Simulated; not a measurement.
CH6AlBOS can be A, `OC[BH][AlH][SH]`, or B, `B[O][AlH][CH2]S`.

Calculated with an electronic-structure code (gas phase, PBE0-D4/def2-TZVP geometries, no zero-point term in ΔE). CBS: MP2 limit from def2 TZ/QZ plus the TZ coupled-cluster correction, frozen cores. DFT in def2-TZVPP. B3LYP here is the variant with VWN-RPA as its local correlation; programs differ in this. One conformer a species, not always the lowest. Close contacts that the SMILES don't draw, and that count in the energies: B···O 1.69 Å in `OC[BH][AlH][SH]`.

(1) Which isomer does CCSD(T)/CBS put lower? Give the gap. (Estimate.)

(2) Give E(B) − E(A) in kcal/mol with PBE0-D4, HF/def2-TZVPP, CCSD(T)/def2-TZVPP, B3LYP, PBE-D4, B3LYP-D4, ωB97M-V. (An estimate is asked.)

Largest T1 diagnostic: 0.013.

Answers

(1) The program gave: B, by 54.9 kcal/mol.

(2) The calculation gave: PBE0-D4 -49.6, HF/def2-TZVPP -67.5, CCSD(T)/def2-TZVPP -53.9, B3LYP -57.6, PBE-D4 -46.6, B3LYP-D4 -56.9, ωB97M-V -54.3. None reverses the order clearly.

From PBE to PBE0 (25 % exact exchange), in def2-TZVPP and without D4, E(B) − E(A) moves by −2.9 kcal/mol. The D4 term adds +0.7 kcal/mol with B3LYP and +0.4 kcal/mol with PBE0; it sums over pairs of atoms, weighted by their polarisabilities, and B3LYP, whose exchange is more repulsive, gets the larger term.

Wall times of runs on species here (11 atoms): PBE-D4/def2-TZVPP single point (2 runs), 2.2 to 2.4 s each; B3LYP-D4/def2-TZVPP single point (2 runs), 4.3 to 4.4 s each; PBE0-D4/def2-TZVP relaxation (2 runs), 44 to 57 s each; PBE0-D4/def2-TZVP vibrational analysis, 2.7 min. They ran on 4 threads of Arm Neoverse V2 or virtual AMD Turin. The hosts were shared with other jobs. The program was a development build.
